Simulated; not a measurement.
Program: an electronic-structure code.

A structure relaxed at PBE0-D4/def2-TZVP, charge 0, multiplicity 1:

Cartesian coordinates in Å:
```
C 0.7613 0.0795 -1.3400
C -0.5951 0.3491 -0.7135
C -0.5415 1.5175 0.2542
O -1.1162 -0.8023 -0.1002
Zn -0.3016 -1.6166 1.2438
O 0.3393 -2.4560 2.6612
H 1.5011 -0.1440 -0.5598
H 0.7049 -0.7760 -2.0158
H 1.1265 0.9431 -1.9021
H -1.2988 0.6038 -1.5194
H 0.1768 1.3121 1.0585
H -0.2267 2.4390 -0.2428
H -1.5217 1.6833 0.7048
H 0.9917 -3.1324 2.4713
```

(1) Give its formula and SMILES.

(2) Point group (tolerance 0.08 Å, 0.16 Å for H)?

(3) Summarise the bond lengths by kind.

Answers

(1) C3H8O2Zn, `CC(C)[O][Zn][OH]`.

(2) C1.

(3) 2 × C–C 1.518 Å; 7 × C–H 1.091 to 1.100 Å; 1 × C–O 1.405 Å; 2 × O–Zn 1.768 to 1.770 Å; 1 × H–O 0.959 Å.

Wall-clock time of a run on this molecule: PBE0-D4/def2-TZVP vibrational analysis, 6.2 min. It ran on 4 threads of Arm Neoverse V2. Shared host; development build.
